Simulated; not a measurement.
Results of a calculation; reference values are marked as such.
Problem. These are the eigenvalues of the occupied orbitals of an atom or ion with whole-number occupations (Ry). Code: a radial shooting solver on a logarithmic mesh with Libxc functionals. Model: scalar-relativistic Kohn-Sham, exchange-only LDA, spin-polarised, spherical densities, point nucleus.

orbital  eigenvalue
1s down   -7723.675
1s up     -7723.675
2s up     -1473.840
2s down   -1473.829
2p up     -1252.325
2p down   -1252.316
3s up     -414.3518
3s down   -414.1720
3p up     -352.0961
3p down   -351.9098
3d up     -294.6336
3d down   -294.4864
4s up     -148.0875
4s down   -147.8216
4p up     -127.2812
4p down   -127.0299
4d up     -105.3078
4d down   -105.0614
4f up     -81.88151
4f down   -81.60999

Which element is it, and in what charge state? The configuration may be excited. Open shells, if any, are filled with parallel spins first.

Solution. Z = 88, radium, charge +30: Ra30+ in [Kr] 4d10 4f12. The list shows which subshells hold electrons but not how many an open one holds; the 1s level, -3861.8 hartree, gives Z - s = 87.9 by -(Z - s)^2/2, which with screening and relativity narrows Z to a few neighbours, and the depths of the outer levels then fix element, charge and occupations together.

Time and hardware: the calculation behind this took 0.23 s (wall time) on one thread (processor not recorded).
